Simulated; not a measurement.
Energy difference 2 R1 → P1, each structure at its B3LYP-D3(BJ)/def2-TZVP stationary point, reached from a drawn start (curvature not checked).
R1: H2O (SMILES O), charge 0, multiplicity 1.
P1, H4O2 (SMILES O.O) (charge 0, multiplicity 1, Z-matrix in Å and degrees):
```
O
H 1 0.9635
H 1 0.9636 2 105.71
H 1 1.9313 2 109.29 3 117.25
O 4 0.9707 1 172.59 2 -57.79
H 5 0.9617 4 105.40 1 -179.70
```

P less R. No zero-point or thermal terms. One arrangement of each flexible species, with no search for the lowest. No counterpoise correction.

Cores are frozen in the correlated methods. CBS(a, b) extrapolates the correlation energy as X⁻³ and adds the Hartree–Fock energy of set b.

The values were computed with an electronic-structure code (Gaussian basis) for Hartree–Fock, density functionals and correlated methods. Each number belongs to the level named beside it.

Q: Estimate the reaction energy that HF/aug-cc-pVTZ returns for this input.

A: -147 meV

Q: Give the reaction energy at the level CCSD(T)/CBS(aug-cc-pVTZ, aug-cc-pVQZ).

A: -218 meV

Q: Give the reaction energy at the level B97M-V/def2-TZVPPD.

A: -216 meV

The program is a quantum-chemistry and plane-wave code.
